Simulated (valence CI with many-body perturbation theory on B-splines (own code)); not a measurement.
**Questions on Pa68+**

Method: configuration interaction combined with many-body perturbation theory (CI+MBPT): five valence electrons over a frozen Dirac-Fock core [Ar], radial functions for each j: 7 s, 7 p, 8 d, 6 f, 4 g, 1 h, with the one-electron correlation potential Σ1 (screened to all orders), the two-electron term Σ2, the three-electron term Σ3, Breit, model QED; selected single and double excitations, second order for the rest (own B-spline code, finite nucleus).

No measured spectrum was set against this ion. As an estimate, large intervals hold to a few tenths of a per cent, small ones and those within an open d or f shell to about a per cent. The list stops below the first excitations out of the core. Only levels of the ground parity were solved; by the run's estimate the other parity begins above the list, which can be wrong where configurations are misplaced.

Levels are named by their leading jj configuration (3d3/2^4 stands for four electrons in 3d with j = 3/2), which in mixed levels can hold well under half, so a name can repeat and another be missing.

Rates and lifetimes use the calculated energies. Strong lines usually hold to 10 to 20 %, long lifetimes can be off by a factor of two.

(1) What is the ground level?

(2) How well does LS coupling describe the low levels?

(3) What is the ionisation energy?

Results:

(1) (3d3/2^4 3d5/2) J=5/2, composition 28 % 3d⁵ ²D + 22 % 3d⁵ ⁴P + 20 % 3d⁵ ²F, g = 1.218.

(2) Among the lowest 10 levels the leading LS term, summed over configurations, holds 39 % on average. For single configurations the figures are 39 % in LS and 99 % in jj coupling. Terms mix most in the J = 5/2 level at 0.00 eV, where the leading one holds 28 %.

(3) 8035.2 eV; NIST lists 8040 ± 50 eV (theoretical).

Cost: the calculation behind this took 84 s of wall time on one thread of Arm Neoverse V1. The host was shared with other jobs.
